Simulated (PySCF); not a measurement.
C3H4ClFN2Si.
Geometry (GFN2-xTB, Å), atoms numbered from 1 in this order:
```xyz
12
C3H4ClFN2Si angstrom
F     -0.1804    1.9374   -1.3507
C     -0.7121    0.9587   -0.6339
N     -1.9677    0.7783   -0.4208
C     -2.0143   -0.3456    0.3643
C     -0.7597   -0.8055    0.5955
N      0.1129    0.0458   -0.0565
Si     1.8686    0.0654   -0.1583
Cl     2.4991   -1.4970    0.9122
H     -2.9562   -0.7289    0.6983
H     -0.3990   -1.6440    1.1525
H      2.2067   -0.0865   -1.5664
H      2.3032    1.3214    0.4378
```

Method used: TDDFT wB97X-D/def2-SVPD, vertical, gas phase, core orbitals frozen in the response in PySCF 2.14.0, density-fitted response routines.

Ground-to-excited transition dipoles (e·a0, same axes as the geometry; the sign carries no meaning), for the states with f of 0.002 or more among the lowest 8:

```tsv
state	E (hartree)	μx	μy	μz
S2	0.2393	0.042	0.078	0.224
S3	0.2400	-0.339	0.604	-0.374
S5	0.2654	0.207	-0.154	0.090
S6	0.2745	-0.013	-0.123	-0.164
S7	0.2757	-0.016	-0.134	-0.206
S8	0.2845	0.009	0.068	0.096
```

Task: What oscillator strength does each state have?

Result: f = (2/3) ΔE |μ|² with ΔE in hartree (27.2114 eV).

| state | \|μ\|² (au) | \|μ\| (D) | f |
| --- | --- | --- | --- |
| S2 | 0.058 | 0.61 | 0.009 |
| S3 | 0.620 | 2.00 | 0.099 |
| S5 | 0.075 | 0.69 | 0.013 |
| S6 | 0.042 | 0.52 | 0.008 |
| S7 | 0.061 | 0.63 | 0.011 |
| S8 | 0.014 | 0.30 | 0.003 |

Task: What angle do the transition dipoles of S5 and S7 make?

Result: |cos θ| = |μa·μb| / (|μa| |μb|) = 0.02, so θ ≈ 89° (taken between 0 and 90°, since the signs are arbitrary).

Task: What peak molar absorption coefficient would the strongest computed level give as a lone Gaussian band 0.3 eV wide at half height?

Result: ε(max) = 2.175×10⁸ f / FWHM, with the width in cm⁻¹. S3: 2.175×10⁸ × 0.0992 / 2420 ≈ 8900 L mol⁻¹ cm⁻¹.

One conformer stands for the species.

The TDDFT wB97X-D/def2-SVPD run behind this (12 atoms in its input) needed 44 s of wall time on one thread of Arm Neoverse V1, with a peak memory of 0.88 GiB. The host was shared, so the time is rough.
